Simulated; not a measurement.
Calculated with an electronic-structure code (gas phase, PBE0-D4/def2-TZVP geometries, no zero-point term in ΔE). CBS: MP2 limit from def2 TZ/QZ plus the TZ coupled-cluster correction, frozen cores. This one scheme is used for every species. Functionals use def2-TZVPP. def2 core potentials past Kr. For Te outer-core shells are correlated without core-valence functions, which leaves a few kJ/mol of doubt a bond. Each species was taken in one conformer, which may not be the lowest.

`CB[Te]C` + `N[SiH2]F` → `C[Te][SiH](N)F` + `BC`  (formal exchange of groups at a Te–B bond)

```
         species  ωB97X-V energy (Eh)
       `CB[Te]C`           -373.30410
      `N[SiH2]F`           -446.57193
`C[Te][SiH](N)F`           -753.92298
            `BC`            -65.94345
```

Work out ΔE.

ΔE = (-753.92298) + (-65.94345) − (-373.30410) − (-446.57193) = 0.00960 Eh = +25.2 kJ/mol. CCSD(T)/CBS gives +31.7 kJ/mol.

Largest T1 diagnostic among the species: 0.013.

The D4 term adds −3.9 kJ/mol with B3LYP and −2.2 kJ/mol with PBE0; it sums over pairs of atoms, weighted by their polarisabilities, and B3LYP, whose exchange is more repulsive, gets the larger term. From PBE to PBE0 (25 % exact exchange), in def2-TZVPP and without D4, ΔE moves by −4.4 kJ/mol.

B3LYP here is the variant with VWN-RPA as its local correlation; programs differ in this.

Wall-clock times of runs on species here (7 to 11 atoms): PBE0-D4/def2-TZVPP single point (4 runs), 1.3 to 6 s each on 2 to 4 threads; PBE0-D4/def2-TZVP vibrational analysis (2 runs), 38 to 43 s each on 2 threads. They ran on AMD EPYC 7R13 or Arm Neoverse V1 (where recorded). Some hosts were shared with other jobs. The program was a development build.
